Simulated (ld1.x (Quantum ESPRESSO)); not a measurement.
## Scattering properties, PAW potential for Np (Z = 93)

neptunium (Np), PAW, made with ld1.x (Quantum ESPRESSO) 7.5 (LDA (PZ), scalar-relativistic). Core [Xe] 4f14 5d10, reference 5f4 6s2 6p6 6d1 7s2 7p0. Waves: 6s (bound): rcut 1.90, rcutus 2.50 bohr; 7s (bound): rcut 1.90, rcutus 2.50 bohr; 6p (bound): rcut 2.30, rcutus 2.60 bohr; 7p (bound, empty): rcut 2.30, rcutus 2.60 bohr; 6d (bound): rcut 3.40, rcutus 4.36 bohr; 6d channel at 2.9 Ry: rcut 3.40, rcutus 4.36 bohr; 5f (bound): rcut 1.45, rcutus 1.60 bohr; 5f channel at 0.65 Ry: rcut 1.45, rcutus 1.60 bohr. Local part: all-electron potential smoothed inside 1.40 bohr (lloc = -1). Core correction: Bessel-smoothed model core, default radius (core density twice the valence density). Augmentation charge: PSQ, inside the norm-conserving radii.

The phase is arctan(r·u′/u) with u = r·R(r), unwrapped; energies in Ry, scanned from -6 to 5 Ry. A pole is an energy at which the radial function vanishes at the test radius. The pseudo phase is shifted by a multiple of π to meet the all-electron one at the reference energy, and phase errors are pseudo minus all-electron; the curves can meet again beyond the range given. Levels narrower than the energy grid can be missing from the lists of poles.

```csv
channel,radius (bohr),reference energy (Ry),"poles, all-electron","poles, pseudo",unbroken range about the reference energy with phases within 0.05 rad,phase error 1 Ry above the reference energy (rad)
s,4.76,-0.33,"0.01, 2.55","0.01, 2.62",below 1.0,+0.004
d,4.76,-0.18,"-0.04, 1.86","-0.04, 1.68, 2.44",below 0.4,-0.418
f,4.76,-0.32,"-0.32, 1.36, 3.74","-0.32, 1.36, 3.74",the whole range,+0.000
```

Note: ghost state, extra bound levels that the all-electron valence spectrum of the same l lacks: s at -98.6 eV (p not tested). A true bound ghost makes a file unfit for plane-wave use. Its overlap operator is not positive definite in a basis up to 400 Ry (lowest eigenvalue p -0.11), so the file is unfit for use: the generalised eigenproblem breaks down once the basis is large enough, and its test numbers describe a broken file.

Phases in the f channel:

```csv
E (Ry),all-electron,pseudo
-6.00,1.487,1.487
-5.74,1.485,1.485
-5.48,1.483,1.483
-5.22,1.481,1.481
-4.96,1.479,1.479
-4.70,1.476,1.476
-4.44,1.474,1.474
-4.18,1.471,1.471
-3.92,1.468,1.468
-3.66,1.464,1.464
-3.40,1.460,1.460
-3.14,1.456,1.456
-2.88,1.452,1.452
-2.62,1.446,1.446
-2.36,1.440,1.440
-2.10,1.433,1.433
-1.84,1.425,1.425
-1.58,1.415,1.415
-1.32,1.403,1.403
-1.06,1.386,1.386
-0.80,1.364,1.364
-0.54,1.329,1.329
-0.28,-1.782,-1.782
-0.02,-1.906,-1.906
0.24,-2.081,-2.081
0.50,-2.757,-2.757
0.76,-4.184,-4.184
1.02,-4.552,-4.552
1.28,-4.684,-4.684
1.54,-4.767,-4.767
1.80,-4.852,-4.852
2.06,-4.997,-4.997
2.32,-5.578,-5.581
2.58,-7.309,-7.310
2.84,-7.644,-7.645
3.10,-7.747,-7.748
3.36,-7.802,-7.802
3.62,-7.839,-7.840
3.88,-7.870,-7.871
4.14,-7.901,-7.901
4.40,-7.937,-7.937
4.66,-7.988,-7.990
4.92,-8.088,-8.092
```

The phases are scanned on a grid, which can step over a narrow ghost, so a range of agreement may be shorter than given.

Time and hardware: the run behind this needed 2.7 s of wall time on one thread (processor not recorded).
